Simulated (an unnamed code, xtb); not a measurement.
**C3H6Br+: which of two structures lies lower**

We compare X, `CC[CH+]Br`, a singlet, with Y, a singlet given by its coordinates. Both are isolated ions in the gas phase, relaxed with B3LYP/6-31G*; the shapes shown needn't be the lowest conformers.

X (Å):

```xyz
10

C    -1.6267    0.4974    1.5477
C    -0.3215   -0.4026    1.7339
C     0.4909   -0.1792    0.5633
Br    0.6917   -1.3403   -0.7984
H    -1.3788    1.5528    1.4174
H    -2.1923    0.3743    2.4755
H    -2.2211    0.1407    0.7050
H    -0.6005   -1.4469    1.8831
H     0.2055    0.0007    2.6115
H     0.9948    0.7779    0.4175
```

Y (Å):

```yaml
atoms:
  - { symbol: C, position_ang: [-1.8591, 1.2773, -0.7820] }
  - { symbol: C, position_ang: [-0.6403, 0.4942, -0.4696] }
  - { symbol: C, position_ang: [0.5157, 1.0373, 0.2342] }
  - { symbol: Br, position_ang: [1.0936, 0.9590, -1.7070] }
  - { symbol: H, position_ang: [-2.5607, 1.0643, 0.0442] }
  - { symbol: H, position_ang: [-1.6866, 2.3555, -0.8164] }
  - { symbol: H, position_ang: [-2.3433, 0.9329, -1.6999] }
  - { symbol: H, position_ang: [-0.7008, -0.5913, -0.5404] }
  - { symbol: H, position_ang: [0.4937, 2.0772, 0.5530] }
  - { symbol: H, position_ang: [1.1524, 0.3681, 0.8083] }
```

Close contacts (Å): C1–C2 1.48, C2–C3 1.46, C2–Br4 2.18, C3–Br4 2.03, C1–H5 1.10, C1–H6 1.09, C1–H7 1.09, C2–H8 1.09, C3–H9 1.09, C3–H10 1.09.

Energies in hartree; the thermal terms are from B3LYP/6-31G* harmonic frequencies (ideal gas, rigid rotor, one conformer each, 298.15 K, 1 atm) and include the zero-point energy:

|  | X | Y |
| --- | --- | --- |
| E, CCSD(T)/def2-SVP | −2689.493444 | −2689.506846 |
| E, MP2/def2-SVP | −2689.430481 | −2689.446041 |
| E, MP2/def2-TZVPP | −2690.009848 | −2690.029437 |
| zero-point energy | 0.082212 | 0.082805 |
| H(298 K) − E | 0.088579 | 0.088848 |
| G(298 K) − E | 0.052257 | 0.053847 |

Q: Correct the CCSD(T) difference for the basis set by the MP2 change, then work out ΔE, ΔE₀, ΔH and ΔG for X → Y in kcal/mol (1 Eh = 627.51 kcal/mol) and the equilibrium ratio [Y]/[X].

A: 1. Differences Y − X: CCSD(T) −0.013402, MP2 in the small set −0.015560, MP2 in the large set −0.019589 Eh.
2. ΔE = −0.013402 + (−0.019589 − (−0.015560)) = −0.017431 Eh = −10.94 kcal/mol.
3. ΔE₀ = ΔE + ΔZPE = −0.017431 + (+0.000593) Eh = −10.57 kcal/mol.
4. ΔH = ΔE + (+0.000269) Eh = −10.77 kcal/mol.
5. ΔG = ΔE + (+0.001590) Eh = −9.94 kcal/mol, so ΔS = (ΔH − ΔG)/T = −11.6 J/(mol K).
6. kT = 0.9442 mEh, so K = [Y]/[X] = exp(−ΔG/kT) = exp(+16.78) ≈ 1.9 × 10^7.

Structure Y is favoured at this temperature. An error of 1 kcal/mol in ΔG would change K by a factor of 5.4. Mirror images and further conformers aren't counted.

Other levels gave ΔE = −9.1 (B3LYP/6-31G*); −9.9 (HF/def2-SVP); −9.8 (MP2/def2-SVP); −8.4 (CCSD(T)/def2-SVP) kcal/mol. The correlated steps freeze 12 core orbitals; the filled d shell of Br is correlated, in a basis made for valence electrons. Programs: unnamed code.

The unnamed code was a development build.
